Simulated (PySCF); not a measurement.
Isomers of C7H11FSi.

All values: PBE0/pcSseg-1 (PySCF) at GFN2-xTB geometries, gas phase, one conformer each.

(1) Rank by the highest IAO charge on any atom, highest value first.
A. `[CH3:1][CH2:2][Si@H:3]1[CH:4]=[CH:5][CH:6]=[C:7]1[CH2:8][F:9]` with C1–C2–Si3–C4 75°, C6–C7–C8–F9 -178°
B. `[CH2:1]=[CH:2][C:3](=[CH2:4])[C:5](=[CH2:6])[SiH2:7][CH2:8][F:9]` with C1–C2–C3–C4 -178°, C2–C3–C5–C6 -88°, C3–C5–Si7–C8 -43°, C5–Si7–C8–F9 178°
C. `[CH2:1]=[CH:2][Si@@H:3]1[CH2:4][CH:5]=[C:6]([CH2:7][F:8])[CH2:9]1` with C1–C2–Si3–C4 -134°, C5–C6–C7–F8 0°
D. `[CH:1]#[C:2][CH2:3][CH2:4][C:5]1([F:6])[CH2:7][SiH2:8][CH2:9]1` with C2–C3–C4–C5 179°, C3–C4–C5–F6 -55°, C4–C5–C7–Si8 108°, C5–C7–Si8–C9 10°, C7–Si8–C9–C5 -10°, C4–C5–C9–Si8 -110°
E. `[CH3:1][CH:2]([CH3:3])[C:4]1=[CH:5][SiH2:6][CH:7]=[C:8]1[F:9]` with C1–C2–C4–C5 21°
F. `[CH:1]#[C:2][CH2:3][CH2:4][Si:5]1([F:6])[CH2:7][CH2:8][CH2:9]1` with C2–C3–C4–Si5 -63°, C3–C4–Si5–F6 -59°

(2) Rank by LUMO energy, lowest first.
A. `[CH3:1][CH:2]([CH3:3])[C:4]1=[CH:5][SiH2:6][CH:7]=[C:8]1[F:9]` with C1–C2–C4–C5 21°
B. `[CH:1]#[C:2][CH2:3][CH2:4][Si:5]1([F:6])[CH2:7][CH2:8][CH2:9]1` with C2–C3–C4–Si5 -63°, C3–C4–Si5–F6 -59°
C. `[CH2:1]=[CH:2][Si@@H:3]1[CH2:4][CH:5]=[C:6]([CH2:7][F:8])[CH2:9]1` with C1–C2–Si3–C4 -134°, C5–C6–C7–F8 0°
D. `[CH:1]#[C:2][CH2:3][CH2:4][C:5]1([F:6])[CH2:7][SiH2:8][CH2:9]1` with C2–C3–C4–C5 179°, C3–C4–C5–F6 -55°, C4–C5–C7–Si8 108°, C5–C7–Si8–C9 10°, C7–Si8–C9–C5 -10°, C4–C5–C9–Si8 -110°
E. `[CH:1]#[C:2][CH2:3][C@@H:4]([CH3:5])[Si@@H:6]1[CH2:7][C@@H:8]1[F:9]` with C2–C3–C4–C5 -66°, C3–C4–Si6–C7 126°
F. `[CH2:1]=[CH:2][C@@H:3]([F:4])[SiH:5]1[CH2:6][CH:7]=[CH:8][CH2:9]1` with C1–C2–C3–F4 -13°, C2–C3–Si5–C6 175°

(3) Rank by the lowest IAO charge on any atom, highest value first.
A. `[CH:1]#[C:2][CH2:3][CH2:4][Si:5]1([F:6])[CH2:7][CH2:8][CH2:9]1` with C2–C3–C4–Si5 -63°, C3–C4–Si5–F6 -59°
B. `[CH:1]#[C:2][CH2:3][C@@H:4]([CH3:5])[Si@H:6]1[CH2:7][C@@H:8]1[F:9]` with C2–C3–C4–C5 -179°, C3–C4–Si6–C7 95°
C. `[CH:1]#[C:2][CH2:3][CH2:4][C:5]1([F:6])[CH2:7][SiH2:8][CH2:9]1` with C2–C3–C4–C5 179°, C3–C4–C5–F6 -55°, C4–C5–C7–Si8 108°, C5–C7–Si8–C9 10°, C7–Si8–C9–C5 -10°, C4–C5–C9–Si8 -110°
D. `[CH2:1]=[CH:2][C:3](=[CH2:4])[C:5](=[CH2:6])[SiH2:7][CH2:8][F:9]` with C1–C2–C3–C4 -178°, C2–C3–C5–C6 -88°, C3–C5–Si7–C8 -43°, C5–Si7–C8–F9 178°
E. `[CH3:1][CH:2]([CH3:3])[C:4]1=[CH:5][SiH2:6][CH:7]=[C:8]1[F:9]` with C1–C2–C4–C5 21°
F. `[CH3:1][CH2:2][Si@H:3]1[CH:4]=[CH:5][CH:6]=[C:7]1[CH2:8][F:9]` with C1–C2–Si3–C4 75°, C6–C7–C8–F9 -178°

Answers

(1) F (+1.311 e), C (+0.906 e), A (+0.889 e), E (+0.772 e), B (+0.752 e), D (+0.734 e).

(2) A (-1.41 eV), C (-0.42 eV), F (0.03 eV), D (0.24 eV), E (0.47 eV), B (0.82 eV).

(3) D (-0.328 e), E (-0.505 e), F (-0.526 e), B (-0.547 e), C (-0.564 e), A (-0.581 e).

All values together:

| SMILES | μ (D) | HOMO (eV) | LUMO (eV) | lowest IAO charge (e) | highest IAO charge (e) | lowest Hirshfeld charge (e) | highest Hirshfeld charge (e) |
| --- | --- | --- | --- | --- | --- | --- | --- |
| C#CCCC1(F)C[SiH2]C1 | 1.81 | -7.69 | 0.24 | -0.564 (C) | +0.734 (Si) | -0.176 (C) | +0.352 (Si) |
| CC[Si@H]1C=CC=C1CF | 1.38 | -6.48 | -1.48 | -0.526 (C) | +0.889 (Si) | -0.153 (C) | +0.354 (Si) |
| C#CC[C@@H](C)[Si@@H]1C[C@H]1F | 2.63 | -6.66 | 0.37 | -0.549 (C) | +0.765 (Si) | -0.181 (C) | +0.317 (Si) |
| C#CCC[Si]1(F)CCC1 | 1.71 | -7.67 | 0.82 | -0.581 (C) | +1.311 (Si) | -0.212 (F) | +0.468 (Si) |
| C=C[C@@H](F)[SiH]1CC=CC1 | 1.71 | -7.12 | 0.03 | -0.556 (C) | +0.897 (Si) | -0.164 (C) | +0.372 (Si) |
| C#CC[C@@H](C)[Si@@H]1C[C@@H]1F | 1.74 | -6.73 | 0.47 | -0.550 (C) | +0.755 (Si) | -0.185 (C) | +0.319 (Si) |
| CC(C)C1=C[SiH2]C=C1F | 1.28 | -6.69 | -1.41 | -0.505 (C) | +0.772 (Si) | -0.182 (C) | +0.338 (Si) |
| C#CC[C@@H](C)[Si@H]1C[C@@H]1F | 2.56 | -6.66 | 0.47 | -0.547 (C) | +0.764 (Si) | -0.182 (C) | +0.320 (Si) |
| C=C[Si@@H]1CC=C(CF)C1 | 2.11 | -6.95 | -0.42 | -0.556 (C) | +0.906 (Si) | -0.166 (C) | +0.378 (Si) |
| C=CC(=C)C(=C)[SiH2]CF | 2.33 | -6.99 | -1.09 | -0.328 (F) | +0.752 (Si) | -0.134 (F) | +0.333 (Si) |
| CC(C)C1=C[SiH2]C(F)=C1 | 1.80 | -6.42 | -1.37 | -0.481 (C) | +0.736 (Si) | -0.171 (C) | +0.336 (Si) |

Conformers: `[CH:1]#[C:2][CH2:3][CH2:4][C:5]1([F:6])[CH2:7][SiH2:8][CH2:9]1` with C2–C3–C4–C5 179°, C3–C4–C5–F6 -55°, C4–C5–C7–Si8 108°, C5–C7–Si8–C9 10°, C7–Si8–C9–C5 -10°, C4–C5–C9–Si8 -110°; `[CH3:1][CH2:2][Si@H:3]1[CH:4]=[CH:5][CH:6]=[C:7]1[CH2:8][F:9]` with C1–C2–Si3–C4 75°, C6–C7–C8–F9 -178°; `[CH:1]#[C:2][CH2:3][C@@H:4]([CH3:5])[Si@@H:6]1[CH2:7][C@H:8]1[F:9]` with C2–C3–C4–C5 -67°, C3–C4–Si6–C7 -110°; `[CH:1]#[C:2][CH2:3][CH2:4][Si:5]1([F:6])[CH2:7][CH2:8][CH2:9]1` with C2–C3–C4–Si5 -63°, C3–C4–Si5–F6 -59°; `[CH2:1]=[CH:2][C@@H:3]([F:4])[SiH:5]1[CH2:6][CH:7]=[CH:8][CH2:9]1` with C1–C2–C3–F4 -13°, C2–C3–Si5–C6 175°; `[CH:1]#[C:2][CH2:3][C@@H:4]([CH3:5])[Si@@H:6]1[CH2:7][C@@H:8]1[F:9]` with C2–C3–C4–C5 -66°, C3–C4–Si6–C7 126°; `[CH3:1][CH:2]([CH3:3])[C:4]1=[CH:5][SiH2:6][CH:7]=[C:8]1[F:9]` with C1–C2–C4–C5 21°; `[CH:1]#[C:2][CH2:3][C@@H:4]([CH3:5])[Si@H:6]1[CH2:7][C@@H:8]1[F:9]` with C2–C3–C4–C5 -179°, C3–C4–Si6–C7 95°; `[CH2:1]=[CH:2][Si@@H:3]1[CH2:4][CH:5]=[C:6]([CH2:7][F:8])[CH2:9]1` with C1–C2–Si3–C4 -134°, C5–C6–C7–F8 0°; `[CH2:1]=[CH:2][C:3](=[CH2:4])[C:5](=[CH2:6])[SiH2:7][CH2:8][F:9]` with C1–C2–C3–C4 -178°, C2–C3–C5–C6 -88°, C3–C5–Si7–C8 -43°, C5–Si7–C8–F9 178°; `[CH3:1][CH:2]([CH3:3])[C:4]1=[CH:5][SiH2:6][C:7]([F:8])=[CH:9]1` with C1–C2–C4–C5 -118°.

Time and hardware: 11 timed runs behind this (PBE0/pcSseg-1 NMR shielding; inputs of 20 atoms) took 69 s to 2.1 min of wall time each (median 83 s), on one thread of various Arm Neoverse and Intel Xeon processors. The hosts were shared with other jobs, which can slow a run.
